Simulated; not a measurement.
Species: K I. Configuration: [Ar] 4s1 (the NIST ground configuration).

Method: scalar-relativistic Kohn-Sham, LDA (Slater exchange, VWN5 correlation), spin-polarised, spherical densities, finite nucleus; open shells are filled with parallel spins first; Fermi nuclear charge, rms radius 3.4349 fm; computed with a radial shooting solver on a logarithmic mesh with Libxc functionals.

Energy parts (hartree):
part                       energy
total                  -600.57001
kinetic                 603.75910
electron-nucleus      -1430.84649
Hartree                 258.31491
exchange-correlation    -31.79753

Orbitals (lengths in bohr, moments of r in powers of bohr; r(90%) holds 90 % of the orbital's charge):
| orbital | occ. | eigenvalue (hartree) | r(90%) | <r> | <r^2> | <r^4> |
|---|---|---|---|---|---|---|
| 1s up | 1 | -129.0433 | 0.145 | 0.08124 | 0.008878 | 0.0002031 |
| 1s down | 1 | -129.0427 | 0.145 | 0.08124 | 0.008878 | 0.0002031 |
| 2s up | 1 | -12.94251 | 0.607 | 0.3890 | 0.1795 | 0.05746 |
| 2s down | 1 | -12.94189 | 0.607 | 0.3890 | 0.1795 | 0.05746 |
| 2p up | 3 | -10.28806 | 0.581 | 0.3512 | 0.1530 | 0.04921 |
| 2p down | 3 | -10.28749 | 0.581 | 0.3512 | 0.1530 | 0.04921 |
| 3s up | 1 | -1.29106 | 1.92 | 1.271 | 1.876 | 5.895 |
| 3s down | 1 | -1.28940 | 1.92 | 1.270 | 1.870 | 5.840 |
| 3p up | 3 | -0.69097 | 2.26 | 1.441 | 2.478 | 11.49 |
| 3p down | 3 | -0.68830 | 2.24 | 1.435 | 2.452 | 11.14 |
| 4s up | 1 | -0.09658 | 7.28 | 4.820 | 26.76 | 1183 |
| 4s down | 0 | -0.07469 | 7.75 | 5.038 | 29.61 | 1521 |
| 4p up | 0 | -0.03547 | 10.1 | 6.635 | 51.00 | 4446 |
| 4p down | 0 | -0.02059 | 11.8 | 7.584 | 67.73 | 8369 |
| 5s up | 0 | -0.00254 | 26.7 | 16.62 | 339.4 | 252800 |
| 5s down | 0 | -0.00081 | 39.6 | 22.73 | 687.4 | 1374000 |

The highest occupied level is 4s up at -2.628 eV. Summed over all electrons, <r^2> = 46.59 bohr^2, which gives a Langevin (diamagnetic) susceptibility term of -36.9 x 10^-6 cm^3/mol. The spin density at the nucleus is 1.354 e/bohr^3 (1s 0.015, 2s -0.001, 3s -0.025, 4s 1.365).

Timing: the run behind this took 1.3 s on one thread (processor not recorded).
